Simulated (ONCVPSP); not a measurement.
# Scattering properties, ONCV potential for Tm (Z = 69)

```json
{
 "Element": "Tm (Z = 69)",
 "Generator": "ONCVPSP 4.0.1",
 "Type": "optimised norm-conserving Vanderbilt (ONCV)",
 "Functional": "LDA (Perdew-Wang 92)",
 "Relativity": "non-relativistic",
 "Frozen core": "[Kr] 4d10",
 "Valence charge": "23",
 "Reference configuration": "4f13 5s2 5p6 5d0.5 6s1.5",
 "Partial waves": "5s+6s: rc 2.15 bohr, ncon 4, nbas 8, qcut 4.8 1/bohr, 2 projectors; 5p: rc 1.95 bohr, ncon 3, nbas 6, qcut 7.9 1/bohr, 2 projectors, debl 1.3 Ha; 5d: rc 3.70 bohr, ncon 4, nbas 8, qcut 3.7 1/bohr, 2 projectors, debl 3.5 Ha; 4f: rc 1.30 bohr, ncon 4, nbas 9, qcut 14 1/bohr, 2 projectors, debl 3.3 Ha",
 "Local potential": "polynomial inside 1.05 bohr (lpopt 5, dvloc0 0 Ha)",
 "Core correction": "Teter function fitted to the true core (icmod 2), fcfact 0.45"
}
```

The phase is arctan(r·R′/R) of the radial function R(r), unwrapped; energies in Ha, scanned from -3 to 5 Ha. A pole is an energy at which the radial function vanishes at the test radius. The pseudo phase is shifted by a multiple of π to meet the all-electron one at the reference energy, and phase errors are pseudo minus all-electron; the curves can meet again beyond the range given. Levels narrower than the energy grid can be missing from the lists of poles. n/a: not evaluated, since a narrow level or a reset projector energy made the automatic matching unsafe.

For each channel, where are the poles, and over which energies does the pseudopotential scatter like the atom?

```json
{"channel": "s", "radius (bohr)": "2.18", "reference energy (Ha)": "-0.13", "poles, all-electron": "-1.36, 4.03", "poles, pseudo": "-1.36, 3.95", "unbroken range about the reference energy with phases within 0.05 rad": "n/a", "phase error 1 Ha above the reference energy (rad)": "n/a"}
{"channel": "p", "radius (bohr)": "1.98", "reference energy (Ha)": "-0.92", "poles, all-electron": "-0.20", "poles, pseudo": "-0.20", "unbroken range about the reference energy with phases within 0.05 rad": "the whole range", "phase error 1 Ha above the reference energy (rad)": "-0.000"}
{"channel": "d", "radius (bohr)": "3.76", "reference energy (Ha)": "-0.05", "poles, all-electron": "0.10, 1.49, 3.85", "poles, pseudo": "0.10, 1.83, 3.90", "unbroken range about the reference energy with phases within 0.05 rad": "below 0.5", "phase error 1 Ha above the reference energy (rad)": "+0.093"}
{"channel": "f", "radius (bohr)": "1.32", "reference energy (Ha)": "-0.25", "poles, all-electron": "0.21", "poles, pseudo": "0.21", "unbroken range about the reference energy with phases within 0.05 rad": "the whole range", "phase error 1 Ha above the reference energy (rad)": "+0.000"}
```

Note: ghosts flagged at negative energy: s at -69.2 eV; GHOST(+) flagged for d at 155.6 eV, p at 161.2 eV. A true bound ghost makes a file unfit for plane-wave use.

Phases in the f channel:

```
E (Ha)  all-electron  pseudo
 -2.98         1.169   1.169
 -2.54         1.122   1.122
 -2.10         1.051   1.052
 -1.66         0.933   0.933
 -1.22         0.682   0.682
 -0.78        -0.036  -0.035
 -0.34        -1.090  -1.090
  0.10        -1.513  -1.512
  0.54        -1.701  -1.701
  0.98        -1.828  -1.828
  1.42        -1.943  -1.943
  1.86        -2.072  -2.072
  2.30        -2.242  -2.242
  2.74        -2.490  -2.490
  3.18        -2.860  -2.860
  3.62        -3.325  -3.325
  4.06        -3.739  -3.738
  4.50        -4.021  -4.019
  4.94        -4.203  -4.200
```

Cost: the ONCVPSP run behind this took 14 s of wall time on one thread (processor not recorded).
